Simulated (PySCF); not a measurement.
# Adding and removing an electron: SiAt

PBE; Si def2-SVPD, At def2-SVPD with ECP60; scalar-relativistic core potentials (PySCF 2.14). Neutral (UKS): doublet (π ↑), Re = 2.578 Å, ωe = 318 cm⁻¹, De = 3.21 eV, HOMO -4.24 eV, LUMO -4.06 eV.

SiAt⁺ (UKS): singlet (closed shell), Re = 2.448 Å, ωe = 393 cm⁻¹. The energies at the minima are -551.72481 hartree for SiAt and -551.46580 for SiAt⁺.

Problem. Work out the adiabatic ionisation energy, without and with harmonic zero-point energies (1 hartree = 27.2114 eV, 1 eV = 8065.5 cm⁻¹), and the change of the bond length.

Solution. At PBE: 0.25901 hartree = 7.048 eV between the minima; the zero-point term (393.0 − 318.0)/2 cm⁻¹ = +0.005 eV makes it 7.053 eV. Re changes by -13.0 pm against the neutral. The electron leaves a π orbital, and the shorter bond of the ion fits an antibonding orbital, or a change in how ionic the bond is.

SiAt⁻ (UKS): triplet (π ↑↑), Re = 2.800 Å, ωe = 216 cm⁻¹. The energies at the minima are -551.72481 hartree for SiAt and -551.78050 for SiAt⁻.

Problem. Work out the adiabatic electron affinity, without and with harmonic zero-point energies (1 hartree = 27.2114 eV, 1 eV = 8065.5 cm⁻¹), and the change of the bond length.

Solution. At PBE: 0.05569 hartree = 1.515 eV between the minima; the zero-point term (318.0 − 216.0)/2 cm⁻¹ = +0.006 eV makes it 1.522 eV. Re changes by +22.2 pm against the neutral. The electron enters a π orbital, and the longer bond of the ion fits an antibonding orbital, or a change in how ionic the bond is.

Spin–orbit coupling is left out, which matters for elements this heavy, above all for dissociation energies. The highest Kohn–Sham level is positive in this anion. Much of that is self-interaction error, but it also means that the finite basis helps to hold the extra electron. States were picked by a PBE0 search and need not be the measured ground states.
